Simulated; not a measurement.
The thorium ion Th4+, 86 electrons, occupied as [Hg] 6p5.5 7p0.5 (fractional occupations, a model configuration).

Calculated with a radial shooting solver on a logarithmic mesh with Libxc functionals: scalar-relativistic Kohn-Sham, r2SCAN, spin-polarised, spherical densities, finite nucleus; open shells are filled with parallel spins first (spin-orbit coupling, left out, can overturn this in heavy ions); meta-GGA in the generalised Kohn-Sham scheme; Fermi nuclear charge, rms radius 5.7848 fm.

Energy parts (hartree):
| part | energy |
|---|---|
| total | -26433.6436 |
| kinetic | 30780.6143 |
| electron-nucleus | -66517.1031 |
| Hartree | 9755.5120 |
| exchange-correlation | -452.6668 |

Orbitals (lengths in bohr, moments of r in powers of bohr; <r^-3> diverges for s and p1/2):
orbital  occ.  eigenvalue (hartree)  <r^-3>       <r^4>
1s up       1             -4045.122       -   2.204e-07
1s down     1             -4045.120       -   2.204e-07
2s up       1             -752.5456       -  0.00003049
2s down     1             -752.5453       -  0.00003049
2p up       3             -630.2784   43300  0.00002718
2p down     3             -630.2775   43300  0.00002718
3s up       1             -190.1567       -    0.001075
3s down     1             -190.1562       -    0.001075
3p up       3             -155.8866   10440    0.001264
3p down     3             -155.8859   10440    0.001264
3d up       5             -124.9873    1179   0.0009765
3d down     5             -124.9866    1179   0.0009765
4s up       1             -49.12924       -     0.02202
4s down     1             -49.12788       -     0.02202
4p up       3             -37.88061    2707     0.03025
4p down     3             -37.87926    2707     0.03025
4d up       5             -26.12744   277.7     0.03856
4d down     5             -26.12590   277.7     0.03855
4f up       7             -13.56542   61.07     0.04693
4f down     7             -13.56375   61.07     0.04691
5s up       1             -11.89739       -      0.4181
5s down     1             -11.89385       -      0.4182
5p up       3              -8.47186   614.4      0.6840
5p down     3              -8.46941   614.1      0.6832
5d up       5              -4.72920   51.09       1.447
5d down     5              -4.72529   51.16       1.439
6s up       1              -3.01638       -       9.177
6s down     1              -2.99597       -       9.249
6p up       3              -2.13273   114.6       18.12
6p down   2.5              -2.11149   114.4       18.07
7p up     0.5              -0.86759   25.01       343.0

The highest occupied level is 7p up at -23.608 eV. The spin density at the nucleus is -0.886 e/bohr^3 (1s -1.185, 2s 0.581, 3s 0.829, 4s 0.799, 5s 2.853, 6s -4.764). Spin moment in Bohr magnetons: 1. The density falls to 0.001 e/bohr^3 at r = 4.07 bohr.

The calculation behind this needed 0.29 s of wall time on one thread (processor not recorded).
